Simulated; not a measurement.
Reactions of CH₈OSi₂ (`OC[SiH2][SiH3]`).

Gas-phase electronic energies from the program, PBE0-D4/def2-TZVP geometries. CCSD(T)/CBS adds triple-zeta CCSD(T) − MP2 to the extrapolated MP2 energy (def2 sets, frozen cores). This one scheme is used for every species. DFT in def2-TZVPP. Elements past krypton have def2 core potentials. For Br, Ge, Sb outer-core shells are correlated without core-valence functions, which leaves a few kJ/mol of doubt a bond. Scalar relativity is left out up to krypton. Each species was taken in one conformer, which may not be the lowest.

| reaction | CCSD(T)/CBS(def2) (kJ/mol) |
| --- | --- |
| `OC[SiH2][SiH3]` + HBr → `OC[SiH2]Br` + SiH₄ | -104 |
| `OC[SiH2][SiH3]` + H₂S → `[SiH3][SiH2]CS` + H₂O | -62 |
| `OC[SiH2][SiH3]` + `N[SiH2]F` → `F[SiH2]N[SiH2][SiH3]` + CH₃OH | -68 |
| `OC[SiH2][SiH3]` + `CC[BH][AlH2]` → `CC[SiH2][SiH3]` + `OC[BH][AlH2]` | -13 |
| `OC[SiH2][SiH3]` + `B[NH][Al]([CH3])[CH3]` → `BN[SiH2][SiH3]` + `[CH3][Al]([CH3])[CH2]O` | ? |
| `OC[SiH2][SiH3]` + `C=C(F)CCl` → `OC[SiH2]Cl` + `C=C(F)C[SiH3]` | -169 |
| `OC[SiH2][SiH3]` + `[F][Al]([F])[Br]` → `[F][Al]([F])[SiH3]` + `OC[SiH2]Br` | ? |
| `OC[SiH2][SiH3]` → `C[SiH2]O[SiH3]` | ? |
| `OC[SiH2][SiH3]` + `[NH2][GeH3]` → `[SiH3][SiH2][NH][GeH3]` + CH₃OH | -73 |
| `OC[SiH2][SiH3]` + `[CH3][Sb]([NH2])[SH]` → `N[SiH2]CO` + `[CH3][Sb]([SiH3])[SH]` | -88 |

Q: Fill in the missing values. (Best estimate.)

A: Computed: `OC[SiH2][SiH3]` + `B[NH][Al]([CH3])[CH3]` → `BN[SiH2][SiH3]` + `[CH3][Al]([CH3])[CH2]O`: +58.0 kJ/mol; `OC[SiH2][SiH3]` + `[F][Al]([F])[Br]` → `[F][Al]([F])[SiH3]` + `OC[SiH2]Br`: +38.5 kJ/mol; `OC[SiH2][SiH3]` → `C[SiH2]O[SiH3]`: -315.4 kJ/mol.

Largest T1 diagnostic: 0.014, for `[F][Al]([F])[SiH3]`.

Wall-clock times of runs on species here (2 to 14 atoms): PBE0-D4/def2-TZVPP single point (27 runs), 0.2 to 12 s each on 2 to 4 threads; CCSD(T)/def2-TZVPP single point (27 runs), 0.3 s to 9.8 min each on 2 to 4 threads, plus one NVIDIA H100 GPU for one of the runs. They ran on various AMD EPYC, Arm Neoverse and Intel Xeon processors (where recorded). Some hosts and some GPUs were shared, so the times are rough. The program was a development build.
